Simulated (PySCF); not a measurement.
triplet silylene (H2Si), triplet, at a GFN2-xTB geometry.

PySCF was given this input:
```python
from pyscf import gto, scf, dft, solvent

mol = gto.Mole()
mol.atom = '''
    Si   -0.006391   -0.001951    0.085235
    H     0.045667    1.283842   -0.567511
    H     0.043812   -1.256535   -0.625785
'''
mol.basis = '6-31g*'
mol.charge = 0
mol.spin = 2
mol.verbose = 3
mol.build()

mf = dft.UKS(mol)
mf.xc = 'b3lyp'
mf = mf.PCM()
mf.with_solvent.method = 'IEF-PCM'
mf.with_solvent.eps = 78.3553
mf.kernel()
```

Question: Estimate the number of basis functions that PySCF with B3LYP/6-31G*, IEF-PCM(water) returns for this input.

Answer: 22

Question: Predict the HOMO energy from B3LYP/6-31G*, IEF-PCM(water).

Answer: -5.27 eV

Question: What Mulliken (on the basis functions themselves) charges in atom order does B3LYP/6-31G*, IEF-PCM(water) give?

Answer: Si1 0.00, H2 0.00, H3 0.00

Question: What is the computed <S^2> (B3LYP/6-31G*, IEF-PCM(water))?

Answer: 2.002

Question: Give the dipole moment at the level B3LYP/6-31G*, IEF-PCM(water).

Answer: 0.21 D

These values belong to the state on which the SCF converged, which isn't shown to be the lowest.
